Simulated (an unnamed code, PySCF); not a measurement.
Pair of molecules: GeH4 (SMILES [GeH4]) (first 5 atoms) with CH4S (SMILES CS); geometry from B3LYP-D3(BJ)/def2-TZVP.
(charge 0, multiplicity 1):
```
atom    x (Å)    y (Å)    z (Å)
----  -------  -------  -------
Ge     0.0000   0.1343   0.1620
H     -1.5239   0.2853   0.2258
H      0.4184  -1.2362   0.7158
H      0.6810   1.2449   0.9731
H      0.4596   0.2324  -1.3049
C      1.0585  -0.2982   3.9916
S     -0.7525  -0.2258   3.8086
H      1.5285  -0.6974   3.0951
H      1.3895   0.7292   4.1330
H      1.3438  -0.8838   4.8628
H     -0.9536  -1.5404   3.6226
```

Interaction energies are E(AB) − E(A) − E(B) at the monomers' geometry in the complex; basis-set methods are counterpoise corrected. Rows marked so take none.

Cores are frozen in the correlated methods. Filled d and f shells under p-block atoms count as core. CBS: X⁻³ extrapolation of the correlation energy, Hartree–Fock from the larger set. Rows in 6-31G* carry no dispersion term and start afresh at each structure (6-31G* with six Cartesian d functions); the Pople sets are all-electron and without relativity.

Run with the unnamed code (Gaussian basis) for Hartree–Fock, density functionals and correlated methods; PySCF for 6-31G* rows, the dispersion terms. Each number belongs to the level named beside it.

Q: Estimate the interaction energy that BLYP-D4/def2-TZVPPD returns for this input.

A: -81 meV

Q: What interaction energy does B3LYP/6-31G* (no counterpoise) give?

A: 12 meV

Q: What is the computed interaction energy (MP2/CBS(def2-TZVPPD, def2-QZVPPD) + ΔCCSD(T)/def2-SVPD)?

A: -85 meV

The unnamed code is a first-principles code.
